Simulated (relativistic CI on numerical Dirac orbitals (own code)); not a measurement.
**Line list: Electric-dipole lines, Og CXII**

These numbers are calculated, not measured: Dirac-Coulomb-Breit CI, KLI orbitals optimised for each configuration, a model potential for QED, unscaled Slater integrals (own radial code, finite nucleus).

Configurations in the expansion (outside the closed core 1s2): 2s2.2p3, 2s.2p4, 2p5, 2s2.2p2.3s, 2s2.2p2.3p, 2s2.2p2.3d, 2p4.3s, 2s.2p3.3s, 2s2.2p2.4s, 2p4.3p, 2s2.2p.3s2, 2s2.2p2.4p, 2p4.3d, 2s.2p3.3p, 2s2.2p2.4d, 2s2.2p2.4f, 2s2.2p.3s.3p, 2s.2p3.3d, 2s2.2p.3s.3d, 2s2.2p2.5s, 2s2.2p2.5p, 2s2.2p.3p2, 2s2.2p2.5d, 2s2.2p2.5f, 2s2.2p2.5g, 2s2.2p.3p.3d, 2s2.2p.3d2, 2s.2p2.3s2, 2s.2p3.4s, 2s.2p2.3s.3p, 2s.2p3.4p, 2s.2p3.4d, 2s.2p2.3s.3d, 2s.2p3.4f, 2s.2p2.3p2, 2s.2p2.3p.3d. Levels of other configurations are missing.

```csv
λ vac (Å),Lower,Upper,A (s⁻¹),E lower (eV),E upper (eV)
0.3062,2s2.2p3 2P°_3/2 [1],2s2.2p2.3d 2D_5/2 [62],1.57e+16,0.0,40497.0
0.4739,2s2.2p3 4S°_3/2 [2],2s2.2p2.3d 4P_5/2 [83],1.46e+16,15156.8,41321.7
0.4739,2s2.2p3 2D°_5/2 [3],2s2.2p2.3d 2F_7/2 [84],1.65e+16,15163.0,41323.5
0.4742,2s2.2p3 4S°_3/2 [2],2s2.2p2.3d 2P_3/2 [81],6.65e+15,15156.8,41300.4
0.4744,2s2.2p3 2D°_5/2 [3],2s2.2p2.3d 2F_5/2 [82],6.14e+15,15163.0,41300.6
0.4753,2s.2p4 4P_5/2 [5],2s.2p3.3d 4D°_7/2 [89],1.36e+16,15692.0,41775.7
0.4754,2s.2p4 4P_5/2 [5],2s.2p3.3d 2D°_5/2 [88],7.71e+15,15692.0,41772.1
0.4757,2s2.2p3 2P°_1/2 [4],2s2.2p2.3d 2D_3/2 [85],1.02e+16,15292.2,41353.2
0.4758,2s2.2p3 2P°_3/2 [1],2s2.2p2.3d 2D_5/2 [12],1.02e+16,0.0,26055.7
0.4761,2s.2p4 2P_3/2 [7],2s.2p3.3d 2D°_5/2 [93],1.42e+16,15921.8,41962.1
0.7746,2s2.2p3 2D°_5/2 [3],2s.2p4 2D_3/2 [16],2.99e+15,15163.0,31169.1
0.7787,2s2.2p3 2P°_3/2 [1],2s.2p4 2P_3/2 [7],3.73e+15,0.0,15921.8
0.7807,2s2.2p2.3d 2D_5/2 [12],2s.2p3.3d 2F°_7/2 [92],2.52e+15,26055.7,41936.4
1.3205,2s2.2p2.3p 2P°_3/2 [10],2s2.2p2.4d 2D_5/2 [23],1.07e+15,25088.6,34477.8
1.3382,2s2.2p2.3d 2D_3/2 [11],2s2.2p2.4f 2F°_5/2 [24],2.20e+15,25232.0,34496.9
1.4419,2s2.2p2.3d 2D_5/2 [12],2s2.2p2.4f 2F°_7/2 [25],2.16e+15,26055.7,34654.5
2.8769,2s2.2p2.4d 2D_3/2 [22],2s2.2p2.5f 2F°_5/2 [47],3.87e+14,34124.2,38433.8
3.0709,2s2.2p2.4d 2D_5/2 [23],2s2.2p2.5f 2F°_7/2 [48],4.06e+14,34477.8,38515.3
3.0847,2s2.2p2.4f 2F°_5/2 [24],2s2.2p2.5g 2G_7/2 [49],6.69e+14,34496.9,38516.2
3.1718,2s2.2p2.4f 2F°_7/2 [25],2s2.2p2.5g 2G_9/2 [50],6.67e+14,34654.5,38563.4
```

Terms are leading LS components. Brackets give the number of a level in order of energy, since labels repeat. The list gives strong lines, with weight on those to low levels, without lines whose two gauges differ by over a factor of 2.5, among the lowest 188 of 1461 levels, so that lines to higher ones, which can be the strongest, are missing. Levels whose partners in the same complex of configurations lie outside the list can be far off, and so can their lines. Rates are taken at the computed energies, electric ones in the length gauge.

At this charge energies of transitions that change n are usually good to better than 1 %, and those within a shell (Δn = 0) to a few per cent.

LS names give the leading component of a level, which can be under half, so a name can repeat, a term be missing and a line seem to break the LS rules.

The run behind this took 3.1 s on one thread (processor not recorded).
